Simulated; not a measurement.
Polarisabilities and homonuclear dispersion coefficients (atomic units). Code: a radial shooting solver on a logarithmic mesh with Libxc functionals. Model: scalar-relativistic Kohn-Sham, LDA (Slater exchange, Perdew-Wang correlation), spin-polarised, spherical densities, finite nucleus; open shells are filled with parallel spins first (spin-orbit coupling, left out, can overturn this in heavy ions); Fermi nuclear charge, rms radius of each element as measured or else 0.836 A^(1/3) + 0.57 fm. Response by self-consistent Sternheimer equations with the Hartree and adiabatic LDA kernel, the relativistic mass of each level held fixed and spin-orbit coupling left out. For heavy and open-shell atoms this level of theory can miss by tens of per cent. "Uncoupled" leaves out the induced potential. Quadrupole and octupole values are given only where no p, d or f shell is open.

Os+: configuration [Xe] 4f14 5d6 6s1; alpha1 (bohr^3) 26.23; alpha1, uncoupled 46.18; C6 218.2
Er+: configuration [Xe] 4f12 6s1; alpha1 (bohr^3) 58.36; alpha1, uncoupled 91.07; C6 457.1
No2+: configuration [Rn] 5f14; alpha1 (bohr^3) 8.690; alpha1, uncoupled 21.05; alpha2 (bohr^5) 21.77; alpha3 (bohr^7) 250.8; C6 61.91; C8 842.0
Er3+: configuration [Xe] 4f11; alpha1 (bohr^3) 5.023; alpha1, uncoupled 9.954; C6 25.98
Ba+: configuration [Xe] 6s1; alpha1 (bohr^3) 110.6; alpha1, uncoupled 146.4; alpha2 (bohr^5) 6257; alpha3 (bohr^7) 31530; C6 1150; C8 128600
Ga+: configuration [Ar] 3d10 4s2; alpha1 (bohr^3) 16.70; alpha1, uncoupled 29.58; alpha2 (bohr^5) 73.39; alpha3 (bohr^7) 602.4; C6 83.53; C8 2172
Np: configuration [Rn] 5f4 6d1 7s2; alpha1 (bohr^3) 139.7; alpha1, uncoupled 276.5; recommended alpha1 151 +/- 20

Recommended values: Schwerdtfeger and Nagle, table of static dipole polarisabilities (2023 update), measured or computed.

Time and hardware: 7 timed runs behind this took 0.63 to 4.2 s of wall time each (median 1.5 s), on one thread (processor not recorded).
